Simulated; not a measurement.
Reactions of FH4MoN3 (`[NH]=[Mo](=[NH])([NH2])[F]`).

Computed with an electronic-structure code on PBE0-D4/def2-TZVP structures; ΔE is electronic, products minus reactants. CCSD(T)/CBS adds triple-zeta CCSD(T) − MP2 to the extrapolated MP2 energy (def2 sets, frozen cores). Functionals use def2-TZVPP. def2 core potentials past Kr. For Br, Ga, In, Mo outer-core shells are correlated without core-valence functions, which leaves a few kJ/mol of doubt a bond. Scalar relativity is left out up to krypton. One conformer a species, not always the lowest.

```tsv
reaction	CCSD(T)/CBS(def2) (kcal/mol)
`[NH]=[Mo](=[NH])([NH2])[F]` + `[CH3][In]([OH])[Br]` → `[CH3][Mo](=[NH])(=[NH])[F]` + `[NH2][In]([OH])[Br]`	13.1
`[NH]=[Mo](=[NH])([NH2])[F]` + `ClBBr` → `[NH]=[Mo](=[NH])([NH2])[Cl]` + `FBBr`	-17.8
`[NH]=[Mo](=[NH])([NH2])[F]` + `C[N](C)[Ga]([NH2])[SH]` → `[NH]=[Mo](=[NH])([NH2])[NH2]` + `C[N](C)[Ga]([F])[SH]`	2.9
`[NH]=[Mo](=[NH])([NH2])[F]` + `CB(Cl)[SiH2]O` → `[NH]=[Mo](=[NH])([F])[Cl]` + `CB(N)[SiH2]O`	?
`[NH]=[Mo](=[NH])([NH2])[F]` + `CC(C)BO` → `[NH]=[Mo](=[NH])([OH])[F]` + `CC(C)BN`	-3.8
```

**Question.** Fill in the missing values. (An estimate is asked.)

**Answer.** The calculation gave: `[NH]=[Mo](=[NH])([NH2])[F]` + `CB(Cl)[SiH2]O` → `[NH]=[Mo](=[NH])([F])[Cl]` + `CB(N)[SiH2]O`: -23.7 kcal/mol.

Largest T1 diagnostic: 0.022, for `[NH]=[Mo](=[NH])([OH])[F]`.

Wall times of runs on species here: CCSD(T)/def2-TZVPP single point (16 runs), 4.2 s to 14 min each. They ran on 2 to 4 threads of various AMD EPYC, Arm Neoverse and Intel Xeon processors (where recorded), plus one NVIDIA H100 GPU for 4 of the runs. Some shared hosts and GPUs; development build.
